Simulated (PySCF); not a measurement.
An unknown is described by computed data only.

Elements present: B, C, H and N. Monoisotopic mass: 93.0750 u.

| Property | Result |
| --- | --- |
| Dipole | 0.62 D [PBE0/def2-SVPD] |
| 1H NMR | chemical shifts (computed TMS as zero) by class: 7.02 (2 H), 6.54 (2 H), 5.96 (1 H), 0.94 (3 H) ppm [GIAO PBE0/pcSseg-1] |
| Rotational structure | rotational constants A, B, C: 7.314, 1.940, 1.548 GHz [PBE0-D3(BJ)/def2-SVP] |
| UV, first state | lowest singlet excitation: 4.44 eV (279 nm, f = 0.010) [TDDFT PBE0/def2-SVPD] |
| Valence photoelectron | vertical ionisation energy: 8.40 eV [ΔSCF PBE0/def2-SVPD] |
| NMR, other nuclei | isotropic shieldings of nuclei other than C and H, by class: 49 (1 B), 32 (1 N) ppm [GIAO PBE0/pcSseg-1] |
| 13C NMR | chemical shifts (computed TMS as zero) by class: 131.1 (2 C), 121.0 (2 C), 3.4 (1 C) ppm [GIAO PBE0/pcSseg-1] |
| Polarisability | 80.0 au [PBE0/def2-SVPD] |

Electronic properties: PySCF, gas phase, density fitting. Levels stand in brackets. Geometry: PBE0-D3(BJ)/def2-SVP, one conformer, isolated molecule. NMR values are class means; diastereotopic atoms form classes of their own.

Problem. Which formula fits the mass and the elements?

Solution. C5H8BN (calculated 93.0750). No other formula that holds each of these elements comes within 0.0003 u with a fitting electron parity and a possible valence count.

Problem. Give a SMILES that accounts for the data.

Solution. Numbering: `[CH3:1][BH:2][n:3]1[cH:4][cH:5][cH:6][cH:7]1`. 5 carbons fall into 3 classes; from least to most shielded: aromatic CH next to a ring nitrogen [C4/C7] (131.1 ppm, 2 C, up to 8.7 ppm apart in this geometry), aromatic CH carbon [C5/C6] (121.0 ppm, 2 C), chain sp3 carbon bound to boron [C1] (3.4 ppm). Hydrogen classes from least to most shielded: 2 H on 2 like atoms (aromatic CH next to a ring nitrogen), C4/C7 (7.02 ppm), 2 H on 2 aromatic CH carbons, C5/C6 (6.54 ppm), 1 H on a three-coordinate boron, B2 (5.96 ppm), 3 H on an sp3 carbon bound to boron, C1 (0.94 ppm). The other shieldings belong to: 49 ppm, three-coordinate boron [B2]; 32 ppm, pyrrole-type nitrogen [N3]. S1 is mainly HOMO→LUMO (weight 0.98); the largest Löwdin shares of the orbital it empties are 0.27 on each of 2 atoms of one kind (aromatic CH next to a ring nitrogen), 0.16 on an aromatic CH carbon and 0.15 on an aromatic CH carbon, of the orbital it fills 0.36 on the three-coordinate boron, 0.10 on the pyrrole-type nitrogen, 0.10 on the sp3 carbon bound to boron and 0.08 on an aromatic CH next to a ring nitrogen. By its constants the optimised geometry is an asymmetric top. Structure: `CBn1cccc1`. Computed isomers that give other values at the same levels: `[BH3-][n+]1ccccc1` (rotational constant A: 5.697 GHz; this holds for the one conformer computed); `[H]B([H])([H])<-n1ccccc1` (rotational constant A: 5.699 GHz; this holds for the one conformer computed); `CN1BC=CC=C1` (rotational constant A: 5.514 GHz; this holds for the one conformer computed). The assignments are read from this structure; whether some other isomer fits the data as well wasn't checked.

Conformer computed: `[CH3:1][BH:2][n:3]1[cH:4][cH:5][cH:6][cH:7]1`: C1–B2–N3–C4 -178°.

Wall-clock times with 15 atoms in the input: PBE0/pcSseg-1 NMR shielding, 32 s; PBE0-D3(BJ)/def2-SVP geometry optimisation (4 runs), 25 s to 3.1 min each; TDDFT PBE0/def2-SVPD, 2.7 min. They ran on one thread of various AMD EPYC, Arm Neoverse and Intel Xeon processors (where recorded). The times give a sense of scale, and aren't a controlled comparison. Some hosts were shared, so the times are rough.
